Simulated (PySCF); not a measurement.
Positional isomers: silole amino. Isolated molecules, 0 K electronic values unless said otherwise. One relaxed conformer stands for each flexible species; it need not be the lowest. Strings in code marks are SMILES.

Quantity: electronic energy of isomers of C4H7NSi relative to `N[SiH]1C=CC=C1`, in kJ/mol.

Case: `NC1=CC=C[SiH2]1`. Geometry of `NC1=CC=C[SiH2]1` (neutral, multiplicity 1, Å):

```xyz
13

N      2.1800     0.0882     0.3508
C      0.8333    -0.0467     0.1240
C      0.1265    -1.2176     0.0906
C     -1.3189    -1.0886    -0.0991
C     -1.8679     0.1516    -0.2223
Si    -0.4535     1.3404    -0.0891
H      2.7682    -0.7376     0.2770
H      2.6337     0.9515     0.0791
H      0.5891    -2.2035     0.1984
H     -1.9242    -2.0009    -0.1425
H     -2.9315     0.3179    -0.3755
H     -0.1667     2.1696    -1.3055
H     -0.4668     2.2620     1.0921
```

Question: What is the computed electronic energy of isomers of C4H7NSi relative to `N[SiH]1C=CC=C1` (BP86/6-31G* // PBE-D3(BJ)/def2-TZVP (PySCF))?

Answer: 52.7 kJ/mol.
